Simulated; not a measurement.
The gradient vanishes at this geometry of [H3O3Si]+.

```xyz
7

O     -1.0855    -0.6322    -0.8471
Si    -0.1789    -0.0726     0.4119
O      0.1069     1.4913    -0.0639
O      1.2989    -0.7472     0.0857
H     -1.9471    -1.0775    -0.7785
H     -0.0413     2.2867     0.4775
H      1.8469    -1.2486     0.7145
```
Charge +1, spin multiplicity 3.

**Question.** Is this stationary point a minimum or a saddle point for B3LYP (VWN5)/def2-TZVP, unrestricted as run? Give the evidence from the Hessian.

**Answer.** First-order saddle, 62i cm⁻¹. Modes (cm⁻¹): 62i, 80, 327, 333, 338, 561 (the lowest ones). The lowest imaginary mode moves mainly H6, H7. Stepping along it and relaxing lowers the energy by 0.89 kcal/mol: the bonds are kept (that point against this one: O–Si 1.59/1.70 against 1.65/1.66 Å; sorted bond angles differing by up to 15°; H–O–Si–O torsions 96/135/157° against 126/127/128/129/130°), and the point group is then Cs (minimum). At this level the triplet saddle lies 95.4 kcal/mol above the end found at multiplicity 1. At this point <S²> = 2.01.
